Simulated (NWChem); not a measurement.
```csv
,SMILES,formula,geometry optimised at
A,FB(S)S,BH2S2F,PBE0/def2-SVP
B,O=C[SiH2]OC,C2H6O2Si,PBE-D3(BJ)/def2-SVP
C,[Cd]1([F])[NH]C=[NH]->1,CH3CdFN2,PBE-D3(BJ)/def2-SVP
D,O(C)[Si@H](O)Cl,CH5ClO2Si,PBE-D3(BJ)/def2-SVP
```

Task: Rank by dipole moment, lowest first, as NWChem gives it at RPBE/def2-SVP; def2 core potentials past Kr. Flexible species stand in one conformer each, which need not be the lowest.

Result: B (1.27 D), D (1.69 D), A (2.22 D), C (4.38 D)
